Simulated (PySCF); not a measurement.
C₂H₅BO₃, SMILES CB(O)C(=O)O. Heavy atoms are numbered as in [CH3:1][B:2]([OH:3])[C:4](=[O:5])[OH:6]. Hydrogens are named by the atom that carries them.

Geometry: B3LYP-D3(BJ)/def2-SVP. The structure was generated by enumeration, and PubChem lists no compound with its InChIKey, so it may never have been made. The values are those of a single conformer.

These are PySCF with PBE/def2-TZVP values and carry that method's errors.

ESP charges are fitted to the potential on shells at 1.4 to 2.0 van der Waals radii. Atomic charges (e), one atom of each kind:

| atom | ESP fit | meta-Löwdin |
|---|---|---|
| C1 (CH3) | -0.68 | -0.48 |
| B2 | 0.56 | 0.26 |
| O3 (OH) | -0.59 | … |
| C4 | 0.43 | … |
| O5 | -0.51 | … |
| O6 (OH) | -0.55 | -0.42 |
| H on C1 | 0.18 | … |
| H on O3 | 0.39 | 0.35 |
| H on O6 | 0.43 | 0.34 |

Question: What belongs in the gaps? (Estimate from the structure and the level; the computed values follow.)

Answer: 
- O3 (OH), meta-Löwdin: -0.43
- C4, meta-Löwdin: 0.39
- O5, meta-Löwdin: -0.44
- H on C1, meta-Löwdin: 0.13

Question: Give the Mayer and Wiberg (Löwdin basis) orders of the bonds. (The exact figures need the calculation; the answer reports its results.)

Answer: 
```csv
bond,Mayer,Wiberg
C1–B2,1.06,1.35
B2–O3,1.48,2.07
B2–C4,0.95,1.01
C4–O5,1.92,2.60
C4–O6,1.21,1.81
```
